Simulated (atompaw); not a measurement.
**PBE PAW (atompaw) dataset for C, scalar-relativistic all-electron reference.**

```
Element                 : C
Generator               : atompaw 4.2.0.5
Type                    : PAW
Functional              : PBE
Relativity              : scalar-relativistic
Frozen core             : [He]
Valence charge          : 4
Reference configuration : 2s2 2p2
Partial waves           : 2s (bound): rc 1.10 bohr; 2s channel at 0.05 Ry: rc 1.10 bohr; 2p (bound): rc 2.80 bohr; 2p channel at 0.2 Ry: rc 2.80 bohr; 3d channel at 0.25 Ry: rc 2.80 bohr; 3d channel at 1.2 Ry: rc 2.45 bohr
Local potential         : troulliermartins scheme with l = 3 at 1 Ry, radius 2.05 bohr
Core correction         : smooth core density matched at 2.50 bohr
Augmentation charge     : sinc compensation charge, radius 2.45 bohr; PAW radius 2.80 bohr; waves and projectors: custom rrkj gramschmidtortho
```

(1) Does this generation succeed?

Results:

(1) No. atompaw 4.2.0.5 stopped with "atompaw: The overlap operator has at least one negative eigenvalue!": the overlap operator built from these waves and projectors is not positive definite.

The atompaw run behind this lasted 2 s of wall time on one thread (processor not recorded).
